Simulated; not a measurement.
Results of a calculation; reference values are marked as such.
S III, configuration [He] 2s2 2p5 3s2 3p2 3d1 (not the ground configuration). Level of theory: Dirac Kohn-Sham, LDA (Slater exchange, Perdew-Zunger correlation), spin-unpolarised, spherical densities, finite nucleus; open shells fill j = l - 1/2 first; Fermi nuclear charge, rms radius 3.2611 fm (a radial shooting solver on a logarithmic mesh with Libxc functionals).

Spin-orbit splittings of the eigenvalues, e(l+1/2) - e(l-1/2), with zeta = 2 splitting/(2l+1) and mean radii in bohr:

shell,occ.,splitting (eV),zeta (eV),<r> j=l-1/2,<r> j=l+1/2
2p,5,1.355,0.9035,0.4255,0.4276
3p,2,0.1460,0.09734,1.614,1.620
3d,1,0.009027,0.003611,2.034,2.035

Time and hardware: the calculation behind this took 0.07 s (wall time) on one thread (processor not recorded).
